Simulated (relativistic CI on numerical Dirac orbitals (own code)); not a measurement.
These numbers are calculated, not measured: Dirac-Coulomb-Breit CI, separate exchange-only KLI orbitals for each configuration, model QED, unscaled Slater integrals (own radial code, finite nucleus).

The strongest absorption lines from the ground level of an ion, among the configurations computed and to levels below about 34300 eV (vacuum wavelength in Å, gf): 0.3632 (0.029), 0.3673 (0.024), 0.3985 (0.065), 0.4084 (0.062), 0.5044 (0.2), 0.5444 (0.27), 1.9518 (0.46), 38.847 (0.0086).

Task: Which ion is it?
A. Es94+
B. Pa88+
C. Mc112+
D. Es96+

Result: D. Es96+ has 3 electrons and the ground level 2s 2S_1/2; the strongest line goes to 2p 2P°_3/2. The pattern of lines fixes the number of electrons, and along that sequence the line energies rise steadily with the charge (about as its square where n changes within one kind of shell, about linearly where n is kept but much faster in heavy ions where fine structure, which grows about as Z⁴, sets the gap, and irregularly where shells cross), which fixes Z. Configurations outside the model, such as inner-shell arrays, can give stronger lines. At this charge energies of transitions that change n are usually good to better than 1 %, and those within a shell (Δn = 0) to a few per cent.

Timing: the run behind this needed 0.41 s of wall time on one thread (processor not recorded).
